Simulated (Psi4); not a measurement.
Here is a job for Psi4.
```
memory 2 GB

molecule mol {
1 1
Sb    0.000000    0.000000    0.000000
F     1.787168   -0.303572   -0.627887
F    -0.081558    0.810226    1.737023
F    -0.735080    1.128017   -1.366602
F    -0.970530   -1.634671    0.257466
}

set {
  basis def2-sv(p)
  reference rhf
}

energy('scf')
print_variables()
```

**Question.** What number of basis functions does HF/def2-SV(P) (Psi4) give?

**Answer.** 82

**Question.** Give the total energy at the level HF/def2-SV(P).

**Answer.** -636.287116 Ha
